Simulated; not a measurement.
Values are calculated unless marked as measured or tabulated.
Species: Bk LXIII. Configuration: [Ar] 3d10 4s2 4p4 5d1 (not the ground configuration). Level of theory: scalar-relativistic Kohn-Sham, PBE, spin-polarised, spherical densities, finite nucleus; open shells are filled with parallel spins first (spin-orbit coupling, left out, can overturn this in heavy ions); Fermi nuclear charge, rms radius 5.82 fm (estimated from 0.836 A^(1/3) + 0.57 fm) (a radial shooting solver on a logarithmic mesh with Libxc functionals). Some entries of the table are withheld. Estimate them.

orbital,occ.,eigenvalue (eV),<r> (bohr),r(max) (bohr)
1s up,1,-135875.8,0.01260,0.007360
1s down,1,-135872.6,0.01260,0.007360
2s up,1,-28989.55,0.05278,0.04441
2s down,1,-28986.94,0.05278,0.04441
2p up,3,-24326.48,0.04990,0.03853
2p down,3,-24323.10,0.04990,0.03854
3s up,1,-10087.88,0.1345,0.1253
3s down,1,-10084.72,0.1345,0.1253
3p up,3,-8793.704,0.1391,0.1289
3p down,3,-8790.145,0.1390,0.1289
3d up,5,-7801.406,0.1262,0.1052
3d down,5,-7797.876,0.1262,0.1052
4s up,1,-4869.285,0.2673,0.2645
4s down,1,-4854.834,0.2672,0.2644
4p up,3,-4387.726,0.2810,(1)
4p down,1,-4373.038,0.2809,(2)
5d up,1,-2439.139,(3),0.4999
5d down,0,-2428.176,(4),0.4997

Answer. 
(1) 4p up r(max) (bohr): 0.2793
(2) 4p down r(max) (bohr): 0.2791
(3) 5d up <r> (bohr): 0.4783
(4) 5d down <r> (bohr): 0.4779

Timing: the run behind this took 0.25 s of wall time on one thread (processor not recorded).
